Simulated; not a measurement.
Mulliken charges of C2H3AlF2, SMILES `C=[CH][Al]([F])[F]` from r2SCAN/def2-TZVPP (PBE0-D4/def2-TZVP geometry).

| atom | x (Å) | y (Å) | z (Å) | charge (e) |
| --- | --- | --- | --- | --- |
| C1 | 0.445 | 0.001 | 1.324 | -0.108 |
| C2 | -0.228 | -0.569 | 0.323 | -0.302 |
| Al3 | -0.281 | 0.251 | -1.408 | 0.865 |
| F4 | -1.091 | -0.402 | -2.678 | -0.352 |
| F5 | 0.510 | 1.670 | -1.660 | -0.356 |
| H6 | 0.981 | 0.939 | 1.198 | 0.090 |
| H7 | 0.495 | -0.439 | 2.318 | 0.080 |
| H8 | -0.739 | -1.508 | 0.528 | 0.085 |

Q: By hand: the dipole of these point charges (1 e Å = 4.8032 D).

A: Σ q r = (0.045, -0.143, 0.413) e Å, of length 0.439 e Å = 2.11 D.

Q: How does the dipole of the full density compare? (Estimate.)

A: the program gave: (0.040, -0.172, 0.452) e Å, 2.33 D; the point charges give 0.91 times that, at 2° from its direction.

Point charges leave out the atoms' own dipoles, such as those of lone pairs, and Mulliken's split depends on the basis, so the close match here is no proof of good charges.

Wall times of runs on this molecule (8 atoms): PBE0-D4/def2-TZVPP single point, 3 s; PBE0-D4/def2-TZVP relaxation, 22 s; PBE0-D4/def2-TZVP vibrational analysis, 1.9 min. They ran on 2 threads (processor not recorded). The program was a development build.
